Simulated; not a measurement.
Values are calculated unless marked as measured or tabulated.
Neutral moscovium, 115 electrons, occupied as [Rn] 5f14 6d10 7s2 7p3 (a chosen configuration; the ground configuration is not known).

Level of theory: scalar-relativistic Kohn-Sham, r2SCAN, spin-polarised, spherical densities, finite nucleus; open shells are filled with parallel spins first (spin-orbit coupling, left out, can overturn this in heavy ions); meta-GGA in the generalised Kohn-Sham scheme; Fermi nuclear charge, rms radius 6.1 fm (estimated from 0.836 A^(1/3) + 0.57 fm) (a radial shooting solver on a logarithmic mesh with Libxc functionals).

Energy parts (eV):
total: -1372359.18
kinetic: 1862591.43
electron-nucleus: -3698570.27
Hartree: 483148.52
exchange-correlation: -19528.86

Orbitals (lengths in bohr, moments of r in powers of bohr; <r^-3> diverges for s and p1/2; r(90%) holds 90 % of the orbital's charge):
orbital	occ.	eigenvalue (eV)	<r^-3>	<r^4>	r(90%)	<r>
1s up	1	-207056.2	-	5.219e-08	0.0179	0.009298
1s down	1	-207056.2	-	5.219e-08	0.0179	0.009298
2s up	1	-42784.81	-	6.219e-06	0.0621	0.03909
2s down	1	-42784.80	-	6.219e-06	0.0621	0.03909
2p up	3	-31479.83	132500	8.056e-06	0.0662	0.04012
2p down	3	-31479.81	132500	8.056e-06	0.0662	0.04012
3s up	1	-11569.65	-	0.0002231	0.152	0.1025
3s down	1	-11569.64	-	0.0002231	0.152	0.1025
3p up	3	-8560.280	35360	0.0003486	0.170	0.1131
3p down	3	-8560.269	35360	0.0003486	0.170	0.1131
3d up	5	-6832.963	2962	0.0002852	0.162	0.1048
3d down	5	-6832.954	2962	0.0002852	0.162	0.1048
4s up	1	-3365.221	-	0.004143	0.312	0.2185
4s down	1	-3365.201	-	0.004143	0.312	0.2185
4p up	3	-2391.502	10410	0.006991	0.356	0.2475
4p down	3	-2391.484	10410	0.006991	0.356	0.2475
4d up	5	-1732.558	826.1	0.008557	0.376	0.2561
4d down	5	-1732.538	826.1	0.008557	0.376	0.2561
4f up	7	-1135.745	193.3	0.007661	0.368	0.2425
4f down	7	-1135.726	193.3	0.007660	0.368	0.2425
5s up	1	-901.8481	-	0.05938	0.605	0.4306
5s down	1	-901.7905	-	0.05938	0.605	0.4306
5p up	3	-577.9659	2999	0.1108	0.707	0.5009
5p down	3	-577.9241	2999	0.1108	0.707	0.5009
5d up	5	-334.8490	213.8	0.1861	0.808	0.5624
5d down	5	-334.8007	213.8	0.1860	0.808	0.5623
5f up	7	-113.3562	38.18	0.4027	0.980	0.6557
5f down	7	-113.2862	38.19	0.4027	0.980	0.6556
6s up	1	-178.5060	-	0.9658	1.21	0.8646
6s down	1	-178.3651	-	0.9681	1.21	0.8649
6p up	3	-87.5093	644.1	2.446	1.53	1.080
6p down	3	-87.4757	642.6	2.437	1.53	1.080
6d up	5	-22.2407	29.43	10.50	2.20	1.481
6d down	5	-21.9562	30.16	9.339	2.14	1.456
7s up	1	-19.4748	-	37.22	3.04	2.095
7s down	1	-17.9773	-	30.83	2.90	2.015
7p up	3	-5.1372	54.53	222.8	4.77	3.201

The highest occupied level is 7p up at -5.137 eV. Summed over all electrons, <r^2> = 93.91 bohr^2, which gives a Langevin (diamagnetic) susceptibility term of -74.4 x 10^-6 cm^3/mol. The electron density at the nucleus is 5.382e+07 e/bohr^3 (large components only).

Cost: the calculation behind this took 0.27 s of wall time on one thread of Intel Xeon 6975P-C. The host was shared with other jobs.
